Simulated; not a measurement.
Task: Coherent X-ray form factor from a spherical all-electron density. All-electron calculation, scalar-relativistic Kohn-Sham, r2SCAN, spin-unpolarised, spherical densities, finite nucleus; meta-GGA in the generalised Kohn-Sham scheme; Fermi nuclear charge, rms radius of each element as measured or else 0.836 A^(1/3) + 0.57 fm. Program: a radial shooting solver on a logarithmic mesh with Libxc functionals.

sin(theta)/lambda (1/angstrom)  f0 (electrons)
0.05                                    97.805
0.1                                     94.658
0.15                                    90.387
0.2                                     85.614
0.25                                    80.718
0.3                                     75.957
0.4                                     67.415
0.5                                     60.387
0.6                                     54.628
0.8                                     45.730
1                                       39.156
1.25                                    32.916
1.5                                     27.896
2                                       20.249

The species is in the configuration that NIST lists as its ground one. Which atom or ion scatters so?

Result: The fermium ion Fm+, [Rn] 5f12 7s1. Extrapolating in s^2 from the first two rows gives f0(0) = 98.9, near the electron count 99; among species with that count, the fall with angle is slower the higher Z, and the table is that of Z = 100; from so few rows the species is fixed only to a neighbour or two.

Cost: the run behind this needed 0.17 s on one thread (processor not recorded).
